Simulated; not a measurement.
The numbers below are computed, except where a source is named.
Problem. The mean radii <r> (bohr) of the occupied orbitals of an atom or ion are listed with their occupations. Code: a radial shooting solver on a logarithmic mesh with Libxc functionals. Model: scalar-relativistic Kohn-Sham, SCAN, spin-polarised, spherical densities, finite nucleus; meta-GGA in the generalised Kohn-Sham scheme; Fermi nuclear charge, rms radius of each element as measured or else 0.836 A^(1/3) + 0.57 fm.

orbital  occ.      <r>
1s down     1  0.01322
1s up       1  0.01322
2s up       1  0.05546
2s down     1  0.05546
2p up       3  0.05198
2p down     3  0.05198
3s up       1   0.1424
3s down     1   0.1423
3p up       3   0.1468
3p down     3   0.1467
3d up       5   0.1336
3d down     5   0.1335
4s up       1   0.2948
4s down     1   0.2952
4p up       3   0.3123
4p down     3   0.3127
4d up       5   0.3142
4d down     5   0.3148
4f up       3   0.2920

Name the element and its charge. Open shells, if any, are filled with parallel spins first.

Solution. Z = 94, plutonium, charge +45: Pu45+ in [Kr] 4d10 4f3. The 1s radius gives Z: for a bare nucleus <r> = (2 gamma + 1)/(2Z) with gamma = sqrt(1 - (Z/c)^2), 0.01306 bohr for Z = 94, and screening makes it slightly larger (0.01322 here). The occupations add up to 49, and the charge is Z minus that.

Run time: the calculation behind this took 0.19 s of wall time on one thread (processor not recorded).
